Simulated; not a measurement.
Np23+, configuration [Xe] 4f14 5d2 (the NIST ground configuration).

Calculated with a radial shooting solver on a logarithmic mesh with Libxc functionals: non-relativistic Kohn-Sham, PBE, spin-polarised, spherical densities, point nucleus; open shells are filled with parallel spins first (spin-orbit coupling, left out, can overturn this in heavy ions); relativity is left out, which matters for an element this heavy.

Energy parts (hartree):
| part | energy |
|---|---|
| total | -26141.0067 |
| kinetic | 26136.7184 |
| electron-nucleus | -60595.2517 |
| Hartree | 8739.0159 |
| exchange-correlation | -421.4893 |

Orbitals (lengths in bohr, moments of r in powers of bohr; r(90%) holds 90 % of the orbital's charge):
1s up: occ. 1; eigenvalue (hartree) -3795.714; r(90%) 0.0289; <r> 0.01626
1s down: occ. 1; eigenvalue (hartree) -3795.714; r(90%) 0.0289; <r> 0.01626
2s up: occ. 1; eigenvalue (hartree) -676.2847; r(90%) 0.104; <r> 0.06801
2s down: occ. 1; eigenvalue (hartree) -676.2603; r(90%) 0.104; <r> 0.06801
2p up: occ. 3; eigenvalue (hartree) -655.2113; r(90%) 0.0924; <r> 0.05734
2p down: occ. 3; eigenvalue (hartree) -655.1923; r(90%) 0.0924; <r> 0.05734
3s up: occ. 1; eigenvalue (hartree) -185.6340; r(90%) 0.246; <r> 0.1691
3s down: occ. 1; eigenvalue (hartree) -185.6230; r(90%) 0.246; <r> 0.1691
3p up: occ. 3; eigenvalue (hartree) -175.3179; r(90%) 0.238; <r> 0.1603
3p down: occ. 3; eigenvalue (hartree) -175.3074; r(90%) 0.238; <r> 0.1603
3d up: occ. 5; eigenvalue (hartree) -156.0776; r(90%) 0.214; <r> 0.1388
3d down: occ. 5; eigenvalue (hartree) -156.0613; r(90%) 0.214; <r> 0.1388
4s up: occ. 1; eigenvalue (hartree) -61.25543; r(90%) 0.510; <r> 0.3586
4s down: occ. 1; eigenvalue (hartree) -61.23863; r(90%) 0.509; <r> 0.3586
4p up: occ. 3; eigenvalue (hartree) -56.46847; r(90%) 0.514; <r> 0.3575
4p down: occ. 3; eigenvalue (hartree) -56.44995; r(90%) 0.513; <r> 0.3574
4d up: occ. 5; eigenvalue (hartree) -47.55089; r(90%) 0.519; <r> 0.3524
4d down: occ. 5; eigenvalue (hartree) -47.52805; r(90%) 0.518; <r> 0.3523
4f up: occ. 7; eigenvalue (hartree) -35.19936; r(90%) 0.516; <r> 0.3362
4f down: occ. 7; eigenvalue (hartree) -35.17546; r(90%) 0.515; <r> 0.3359
5s up: occ. 1; eigenvalue (hartree) -26.89071; r(90%) 0.970; <r> 0.6973
5s down: occ. 1; eigenvalue (hartree) -26.76571; r(90%) 0.970; <r> 0.6969
5p up: occ. 3; eigenvalue (hartree) -24.88608; r(90%) 1.000; <r> 0.7149
5p down: occ. 3; eigenvalue (hartree) -24.76004; r(90%) 1.00; <r> 0.7147
5d up: occ. 2; eigenvalue (hartree) -21.27993; r(90%) 1.07; <r> 0.7530
5d down: occ. 0; eigenvalue (hartree) -21.15403; r(90%) 1.07; <r> 0.7532

The highest occupied level is 5d up at -579.06 eV. The spin density at the nucleus is -3.007 e/bohr^3 (1s -0.137, 2s -0.582, 3s -0.640, 4s 0.167, 5s -1.816). The electron density at the nucleus is 5.809e+05 e/bohr^3. Virial ratio -V/T = 2.00016. The density falls to 0.001 e/bohr^3 at r = 1.67 bohr. For comparison, the ionisation energy in NIST's Atomic Spectra Database is 596 eV (theoretical). In exact Kohn-Sham theory the highest level is minus the ionisation energy; the functional's error, spin-orbit coupling or QED terms that a run lacks, the filling of open shells and the uncertainty of a tabulated value can all part the two. Spin moment in Bohr magnetons: 2.

The calculation behind this took 0.23 s of wall time on one thread (processor not recorded).
